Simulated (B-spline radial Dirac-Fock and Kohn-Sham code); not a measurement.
K-line shifts caused by a second vacancy in Pa³⁺

System: protactinium as Pa³⁺ in the configuration [Rn] 5f2, inside a Watson sphere of charge -3 and radius 2 Å (a model of the Madelung potential; inside it an electron's potential energy is raised by 21.6 eV).

Model: ΔSCF Dirac-Fock with Breit, self-energy and vacuum polarisation, finite nucleus, configuration average. Program: a radial B-spline solver. Each two-hole energy is an average over J within one jj subconfiguration, not an observable level; in light atoms, where LS coupling holds, the j-resolved values are not observed lines, and for a K spectator the Kα1 hypersatellite is nearly forbidden. Correlation energy is missing from these numbers.

Lines without a spectator: Kα2 (K-L2) 92280.4 eV, Kα1 (K-L3) 95863.1 eV, Kβ3 (K-M2) 107582.6 eV, Kβ1 (K-M3) 108413.0 eV. Shifts in eV with one spectator hole (a dash: not computed, or left out as unreliable):

```tsv
spectator hole	Kα2	Kα1	Kβ3	Kβ1
K (1s)	+1374.2	+1541.7	+1798.5	+1838.8
L2 (2p1/2)	+192.8	+278.6	–	+483.2
L3 (2p3/2)	+111.1	+134.9	+304.4	–
M2 (3p1/2)	–	+47.7	+81.4	+97.7
M3 (3p3/2)	+18.66	–	+57.4	+60.4
M4 (3d3/2)	+5.37	+2.81	–	–
M5 (3d5/2)	-1.02	+4.60	–	–
```
